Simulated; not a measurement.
Results of a calculation; reference values are marked as such.
Cf79+, 19 electrons, occupied as [Ar] 3d1 (the NIST ground configuration).

Code: a radial shooting solver on a logarithmic mesh with Libxc functionals. Model: scalar-relativistic Kohn-Sham, PBE, spin-unpolarised, spherical densities, point nucleus.

Energy parts (hartree):
part                       energy
total                 -25128.4599
kinetic                31979.5997
electron-nucleus      -59125.9903
Hartree                 2285.4554
exchange-correlation    -267.5248

Orbitals (lengths in bohr, moments of r in powers of bohr; <r^-3> diverges for s and p1/2):
| orbital | occ. | eigenvalue (hartree) | <1/r> | <r^-3> | <r^2> |
|---|---|---|---|---|---|
| 1s | 2 | -5250.699 | 139.0 | - | 0.0002168 |
| 2s | 2 | -1209.101 | 32.98 | - | 0.003171 |
| 2p | 6 | -1027.082 | 26.39 | 63500 | 0.002931 |
| 3s | 2 | -470.5468 | 12.74 | - | 0.01866 |
| 3p | 6 | -418.8797 | 10.91 | 18070 | 0.01991 |
| 3d | 1 | -385.4505 | 10.05 | 1939 | 0.01595 |

The highest occupied level is 3d at -10488.6 eV. The density falls to 0.001 e/bohr^3 at r = 0.44 bohr. Summed over all electrons, <r^2> = 0.1971 bohr^2, which gives a Langevin (diamagnetic) susceptibility term of -0.156 x 10^-6 cm^3/mol.

Cost: the run behind this needed 0.11 s (wall time) on one thread (processor not recorded).
